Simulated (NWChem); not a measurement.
C₂H₄O₂; SMILES C1OCO1

```xyz
8

C      0.9689     0.0000     0.0000
O      0.0000    -1.0241     0.0000
C     -0.9689     0.0000     0.0000
O      0.0000     1.0241     0.0000
H      1.6075     0.0000    -0.9068
H      1.6075     0.0000     0.9068
H     -1.6075     0.0000     0.9068
H     -1.6075     0.0000    -0.9068
```
Atoms are numbered in this order, from 1.

Computed with NWChem. Pople sets run with spherical d functions. Geometry: optimised at PBE0/def2-SVP. Level: PBE0/6-31+G*; rows give the wavelength of the field.

```json
[
 {"field": "static", "isotropic polarisability (bohr³)": "29.2", "anisotropy (bohr³)": "10.4"},
 {"field": "1065 nm", "isotropic polarisability (bohr³)": "29.4", "anisotropy (bohr³)": "10.5"},
 {"field": "589 nm", "isotropic polarisability (bohr³)": "29.8", "anisotropy (bohr³)": "10.7"},
 {"field": "400 nm", "isotropic polarisability (bohr³)": "30.6", "anisotropy (bohr³)": "11.1"}
]
```
